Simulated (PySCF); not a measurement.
PySCF job for 1,2,4-triazole (C₂H₃N₃), SMILES c1ncn[nH]1, r2SCAN/def2-TZVP. The structure is a stationary point at TPSSh-D3(BJ)/def2-SVP.

```python
import numpy as np
from pyscf import gto, scf, dft, lo
from pyscf.data import radii
from pyscf.prop.polarizability import rks as pol

mol = gto.M(
    atom='''
    C     0.02104829    1.11892590    0.00000000
    N     1.15937009    0.36995608    0.00000000
    C     0.69461467   -0.86631524    0.00000000
    N    -0.65937494   -0.84269393    0.00000000
    N    -1.11115436    0.42676659    0.00000000
    H     0.02289823    2.20774418    0.00000000
    H     1.27854872   -1.78547891    0.00000000
    H    -1.31731022   -1.61613040    0.00000000
    ''',
    basis='def2-TZVP',
    charge=0,
    spin=0,
    symmetry=True,
    max_memory=1600,
    verbose=4,
)
mf = dft.RKS(mol, xc='r2scan').density_fit(auxbasis='def2-universal-jkfit')
mf.grids.level = 4
mf.conv_tol = 1e-10
mf.max_cycle = 100
mf.kernel()
mf.analyze()

# [left out here: the lines that compute and print the populations, bond orders and multipoles]
```

It prints:

```
[...]
MO #91 (A' #65), energy= 2.21018235294275 occ= 0
MO #92 (A' #66), energy= 2.29125071433572 occ= 0
MO #93 (A" #27), energy= 2.31392143787107 occ= 0
MO #94 (A" #28), energy= 2.37683622864769 occ= 0
MO #95 (A' #67), energy= 2.40511714412456 occ= 0
MO #96 (A' #68), energy= 2.43653116801347 occ= 0
MO #97 (A' #69), energy= 2.55495567558097 occ= 0
MO #98 (A' #70), energy= 2.59090270692728 occ= 0
MO #99 (A' #71), energy= 2.65464530799766 occ= 0
MO #100 (A' #72), energy= 2.78021437687448 occ= 0
MO #101 (A' #73), energy= 2.81032559749868 occ= 0
MO #102 (A" #29), energy= 2.83336098150763 occ= 0
MO #103 (A' #74), energy= 2.83808870828302 occ= 0
MO #104 (A" #30), energy= 2.86625486396606 occ= 0
MO #105 (A' #75), energy= 2.88246433090339 occ= 0
MO #106 (A' #76), energy= 2.88472589255852 occ= 0
MO #107 (A" #31), energy= 2.94367971569131 occ= 0
MO #108 (A" #32), energy= 2.98593008747361 occ= 0
MO #109 (A' #77), energy= 3.01544271567889 occ= 0
MO #110 (A" #33), energy= 3.03529092716146 occ= 0
MO #111 (A' #78), energy= 3.07481704908026 occ= 0
MO #112 (A' #79), energy= 3.12908930266349 occ= 0
MO #113 (A" #34), energy= 3.15384304306484 occ= 0
MO #114 (A' #80), energy= 3.26262206816951 occ= 0
MO #115 (A" #35), energy= 3.30114973612083 occ= 0
MO #116 (A' #81), energy= 3.33292128794616 occ= 0
MO #117 (A" #36), energy= 3.40680919934821 occ= 0
MO #118 (A" #37), energy= 3.41430829551002 occ= 0
MO #119 (A' #82), energy= 3.486068152173 occ= 0
MO #120 (A" #38), energy= 3.49027820301803 occ= 0
MO #121 (A' #83), energy= 3.49694135384601 occ= 0
MO #122 (A' #84), energy= 3.55672440653483 occ= 0
MO #123 (A' #85), energy= 3.63214769349982 occ= 0
MO #124 (A' #86), energy= 3.63884993627021 occ= 0
MO #125 (A" #39), energy= 3.70743564815513 occ= 0
MO #126 (A' #87), energy= 3.73201423799761 occ= 0
MO #127 (A' #88), energy= 3.79347435350009 occ= 0
MO #128 (A' #89), energy= 3.87513806917012 occ= 0
MO #129 (A' #90), energy= 3.90634432755969 occ= 0
MO #130 (A' #91), energy= 3.95291463972994 occ= 0
MO #131 (A" #40), energy= 4.00827662075581 occ= 0
MO #132 (A' #92), energy= 4.07633386201437 occ= 0
MO #133 (A' #93), energy= 4.10472031738464 occ= 0
MO #134 (A' #94), energy= 4.34656503849422 occ= 0
MO #135 (A' #95), energy= 4.48790765089045 occ= 0
MO #136 (A" #41), energy= 4.55186179598913 occ= 0
MO #137 (A' #96), energy= 4.67281718783476 occ= 0
MO #138 (A" #42), energy= 4.6961034420072 occ= 0
MO #139 (A" #43), energy= 4.71229630707736 occ= 0
MO #140 (A" #44), energy= 4.74910904191005 occ= 0
MO #141 (A' #97), energy= 4.78098051464969 occ= 0
MO #142 (A" #45), energy= 4.81483733782094 occ= 0
MO #143 (A" #46), energy= 4.88066123407347 occ= 0
MO #144 (A' #98), energy= 4.88114546034338 occ= 0
MO #145 (A' #99), energy= 4.96002717330935 occ= 0
MO #146 (A" #47), energy= 4.99796755222982 occ= 0
MO #147 (A" #48), energy= 5.04752178576853 occ= 0
MO #148 (A' #100), energy= 5.12064075843022 occ= 0
MO #149 (A" #49), energy= 5.15806621141178 occ= 0
MO #150 (A' #101), energy= 5.21578942920334 occ= 0
MO #151 (A" #50), energy= 5.23616272284525 occ= 0
MO #152 (A" #51), energy= 5.25544113381775 occ= 0
MO #153 (A' #102), energy= 5.26243233384441 occ= 0
MO #154 (A' #103), energy= 5.31913239288163 occ= 0
MO #155 (A' #104), energy= 5.36851787156284 occ= 0
MO #156 (A' #105), energy= 5.39519839175187 occ= 0
MO #157 (A' #106), energy= 5.40248910301182 occ= 0
MO #158 (A" #52), energy= 5.42849094616781 occ= 0
MO #159 (A' #107), energy= 5.45235134020918 occ= 0
MO #160 (A' #108), energy= 5.54061107561508 occ= 0
MO #161 (A' #109), energy= 5.62392453520973 occ= 0
MO #162 (A' #110), energy= 5.68795067542898 occ= 0
MO #163 (A' #111), energy= 5.70050119103692 occ= 0
MO #164 (A" #53), energy= 5.79667500343418 occ= 0
MO #165 (A' #112), energy= 5.99219204082096 occ= 0
MO #166 (A' #113), energy= 6.18700907108513 occ= 0
MO #167 (A' #114), energy= 6.3355923799039 occ= 0
MO #168 (A' #115), energy= 7.05004188488948 occ= 0
MO #169 (A' #116), energy= 22.7223566807384 occ= 0
MO #170 (A' #117), energy= 22.8096298855451 occ= 0
MO #171 (A' #118), energy= 31.9889388612306 occ= 0
MO #172 (A' #119), energy= 32.1156380828188 occ= 0
MO #173 (A' #120), energy= 32.2025877935941 occ= 0
 ** Mulliken pop on meta-lowdin orthogonal AOs  **
 ** Mulliken pop  **
pop of  0 C 1s            1.99991
pop of  0 C 2s            0.98131
pop of  0 C 3s            0.00711
pop of  0 C 4s            0.00108
pop of  0 C 5s            0.00016
pop of  0 C 2px           0.85823
pop of  0 C 2py           1.05409
pop of  0 C 2pz           1.01500
pop of  0 C 3px           0.01636
pop of  0 C 3py           0.00521
pop of  0 C 3pz           0.00210
pop of  0 C 4px           0.00065
pop of  0 C 4py           0.00095
pop of  0 C 4pz           0.00015
pop of  0 C 3dxy          0.00328
pop of  0 C 3dyz          0.00154
pop of  0 C 3dz^2         0.00197
pop of  0 C 3dxz          0.00267
pop of  0 C 3dx2-y2       0.00279
pop of  0 C 4dxy          0.00006
pop of  0 C 4dyz          0.00004
pop of  0 C 4dz^2         0.00023
pop of  0 C 4dxz          0.00001
pop of  0 C 4dx2-y2       0.00083
pop of  0 C 4f-3          0.00107
pop of  0 C 4f-2          0.00003
pop of  0 C 4f-1          0.00110
pop of  0 C 4f+0          0.00055
pop of  0 C 4f+1          0.00047
pop of  0 C 4f+2          0.00007
pop of  0 C 4f+3          0.00012
pop of  1 N 1s            1.99993
pop of  1 N 2s            1.43674
pop of  1 N 3s            0.01057
pop of  1 N 4s            0.00059
pop of  1 N 5s            0.00003
pop of  1 N 2px           1.51172
pop of  1 N 2py           1.12919
pop of  1 N 2pz           1.18725
pop of  1 N 3px           0.00698
pop of  1 N 3py           0.00585
pop of  1 N 3pz           0.00211
pop of  1 N 4px           0.00040
pop of  1 N 4py           0.00038
pop of  1 N 4pz           0.00011
pop of  1 N 3dxy          0.00335
pop of  1 N 3dyz          0.00065
pop of  1 N 3dz^2         0.00404
pop of  1 N 3dxz          0.00271
pop of  1 N 3dx2-y2       0.00272
pop of  1 N 4dxy          0.00016
pop of  1 N 4dyz          0.00008
pop of  1 N 4dz^2         0.00039
pop of  1 N 4dxz          0.00006
pop of  1 N 4dx2-y2       0.00018
pop of  1 N 4f-3          0.00040
pop of  1 N 4f-2          0.00002
pop of  1 N 4f-1          0.00019
pop of  1 N 4f+0          0.00017
pop of  1 N 4f+1          0.00031
pop of  1 N 4f+2          0.00003
pop of  1 N 4f+3          0.00027
pop of  2 C 1s            1.99991
pop of  2 C 2s            0.98168
pop of  2 C 3s            0.00662
pop of  2 C 4s            0.00101
pop of  2 C 5s            0.00016
pop of  2 C 2px           0.89401
pop of  2 C 2py           1.02371
pop of  2 C 2pz           1.02116
pop of  2 C 3px           0.01004
pop of  2 C 3py           0.00706
pop of  2 C 3pz           0.00240
pop of  2 C 4px           0.00088
pop of  2 C 4py           0.00113
pop of  2 C 4pz           0.00012
pop of  2 C 3dxy          0.00193
pop of  2 C 3dyz          0.00243
pop of  2 C 3dz^2         0.00199
pop of  2 C 3dxz          0.00221
pop of  2 C 3dx2-y2       0.00345
pop of  2 C 4dxy          0.00075
pop of  2 C 4dyz          0.00016
pop of  2 C 4dz^2         0.00019
pop of  2 C 4dxz          0.00001
pop of  2 C 4dx2-y2       0.00015
pop of  2 C 4f-3          0.00015
pop of  2 C 4f-2          0.00009
pop of  2 C 4f-1          0.00106
pop of  2 C 4f+0          0.00054
pop of  2 C 4f+1          0.00053
pop of  2 C 4f+2          0.00003
pop of  2 C 4f+3          0.00100
pop of  3 N 1s            1.99993
pop of  3 N 2s            1.22383
pop of  3 N 3s            0.00441
pop of  3 N 4s            0.00094
pop of  3 N 5s            0.00005
pop of  3 N 2px           1.18151
pop of  3 N 2py           1.12822
pop of  3 N 2pz           1.50905
pop of  3 N 3px           0.00482
pop of  3 N 3py           0.00434
pop of  3 N 3pz           0.00510
pop of  3 N 4px           0.00062
pop of  3 N 4py           0.00082
pop of  3 N 4pz           0.00019
pop of  3 N 3dxy          0.00235
pop of  3 N 3dyz          0.00205
pop of  3 N 3dz^2         0.00268
pop of  3 N 3dxz          0.00101
pop of  3 N 3dx2-y2       0.00248
pop of  3 N 4dxy          0.00035
pop of  3 N 4dyz          0.00015
pop of  3 N 4dz^2         0.00030
pop of  3 N 4dxz          0.00002
pop of  3 N 4dx2-y2       0.00005
pop of  3 N 4f-3          0.00024
pop of  3 N 4f-2          0.00002
pop of  3 N 4f-1          0.00058
pop of  3 N 4f+0          0.00045
pop of  3 N 4f+1          0.00052
pop of  3 N 4f+2          0.00001
pop of  3 N 4f+3          0.00084
pop of  4 N 1s            1.99993
pop of  4 N 2s            1.48822
pop of  4 N 3s            0.01112
pop of  4 N 4s            0.00040
pop of  4 N 5s            0.00005
pop of  4 N 2px           1.51968
pop of  4 N 2py           0.96403
pop of  4 N 2pz           1.22838
pop of  4 N 3px           0.00645
pop of  4 N 3py           0.00627
pop of  4 N 3pz           0.00309
pop of  4 N 4px           0.00043
pop of  4 N 4py           0.00027
pop of  4 N 4pz           0.00009
pop of  4 N 3dxy          0.00315
pop of  4 N 3dyz          0.00128
pop of  4 N 3dz^2         0.00379
pop of  4 N 3dxz          0.00272
pop of  4 N 3dx2-y2       0.00290
pop of  4 N 4dxy          0.00015
pop of  4 N 4dyz          0.00001
pop of  4 N 4dz^2         0.00033
pop of  4 N 4dxz          0.00004
pop of  4 N 4dx2-y2       0.00020
pop of  4 N 4f-3          0.00039
pop of  4 N 4f-2          0.00002
pop of  4 N 4f-1          0.00018
pop of  4 N 4f+0          0.00018
pop of  4 N 4f+1          0.00034
pop of  4 N 4f+2          0.00003
pop of  4 N 4f+3          0.00019
pop of  5 H 1s            0.84755
pop of  5 H 2s            0.00741
pop of  5 H 3s            0.00313
pop of  5 H 2px           0.00013
pop of  5 H 2py           0.00100
pop of  5 H 2pz           0.00020
pop of  6 H 1s            0.84431
pop of  6 H 2s            0.00727
pop of  6 H 3s            0.00326
pop of  6 H 2px           0.00052
pop of  6 H 2py           0.00063
pop of  6 H 2pz           0.00026
pop of  7 H 1s            0.71335
pop of  7 H 2s            0.00844
pop of  7 H 3s            0.00493
pop of  7 H 2px           0.00047
pop of  7 H 2py           0.00040
pop of  7 H 2pz           0.00111
 [note: PySCF takes these on meta-Lowdin orbitals]
 ** Mulliken atomic charges  **
charge of    0C =      0.04084
charge of    1N =     -0.30760
charge of    2C =      0.03343
charge of    3N =     -0.07795
charge of    4N =     -0.24433
charge of    5H =      0.14058
charge of    6H =      0.14374
charge of    7H =      0.27130
Dipole moment(X, Y, Z, Debye): -0.81500, -2.76121,  0.00000
Mulliken charges [ 0.0928 -0.3482  0.0839 -0.0878 -0.2629  0.1289  0.146   0.2473] spin [0. 0. 0. 0. 0. 0. 0. 0.]
lowdin charges [-0.3325  0.0681 -0.3082  0.1145  0.0049  0.1306  0.1339  0.1886] spin [0. 0. 0. 0. 0. 0. 0. 0.]
meta_lowdin charges [ 0.0408 -0.3076  0.0334 -0.078  -0.2443  0.1406  0.1437  0.2713] spin [0. 0. 0. 0. 0. 0. 0. 0.]
IAO charges [ 0.0449 -0.3449  0.036  -0.1293 -0.2627  0.1722  0.1753  0.3086] spin [0. 0. 0. 0. 0. 0. 0. 0.]
bond order C1-N2: Mayer 1.346, Wiberg (Lowdin) 1.684
bond order C1-C3: Mayer 0.026, Wiberg (Lowdin) 0.403
bond order N2-C3: Mayer 1.562, Wiberg (Lowdin) 1.899
bond order C1-N4: Mayer 0.043, Wiberg (Lowdin) 0.337
bond order N2-N4: Mayer 0.045, Wiberg (Lowdin) 0.233
bond order C3-N4: Mayer 1.278, Wiberg (Lowdin) 1.631
bond order C1-N5: Mayer 1.587, Wiberg (Lowdin) 1.949
bond order N2-N5: Mayer 0.026, Wiberg (Lowdin) 0.189
bond order C3-N5: Mayer 0.131, Wiberg (Lowdin) 0.313
bond order N4-N5: Mayer 1.111, Wiberg (Lowdin) 1.528
bond order C1-H6: Mayer 0.969, Wiberg (Lowdin) 0.879
bond order C3-H7: Mayer 0.956, Wiberg (Lowdin) 0.878
bond order N4-H8: Mayer 0.906, Wiberg (Lowdin) 0.882
dipole / D [-0.815  -2.7612  0.    ] traceless quadrupole (Buckingham) / D A [[-7.6214  1.799   0.    ]
 [ 1.799  10.6514  0.    ]
 [ 0.      0.     -3.03  ]]
ESP charges [ 0.4947 -0.5738  0.1763 -0.0216 -0.5216  0.049   0.1114  0.2856]
Isotropic polarizability 40.1561094997
Polarizability anisotropy 22.0192414164
```

The run converged.
